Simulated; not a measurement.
Fractional charge and spin in the 6s shell of radium: the spin-up occupation runs from 0 to 1 and the spin-down occupation from 0 to 1; the fullest corner is Ra3+, [Xe] 4f14 5d10 6p(up 2.5, down 2.5) 6s(up 1, down 1). Method: scalar-relativistic Kohn-Sham, PBE, spin-polarised, spherical densities, finite nucleus; Fermi nuclear charge, rms radius of each element as measured or else 0.836 A^(1/3) + 0.57 fm; computed with a radial shooting solver on a logarithmic mesh with Libxc functionals. Energy (eV) above the fullest corner. The planes named below are the two flat planes that join the four corners, with an edge along up + down = one added electron.

down \ up        0      0.5       1
0          142.143  101.673  64.383
0.5        101.673   64.609  30.664
1           64.383   30.664   0.000

Corners above the fullest one (they belong to Ra4+ and the next ion): (up 1, down 0) 64.383 eV, (up 0, down 1) 64.383 eV, (up 0, down 0) 142.14 eV. With half an added electron in each spin the energy lies 0.226 eV from the planes, and with half an added electron in spin up alone -1.590 eV. The planes are only a guide here: the flat-plane condition holds for ground states with one frontier orbital, while this shell lies below other occupied shells, so the corners above the fullest one are inner-hole states and not the ground states of those ions.

Cost: 6 timed runs behind this needed 0.36 to 0.38 s of wall time each (median 0.37 s), on one thread (processor not recorded).
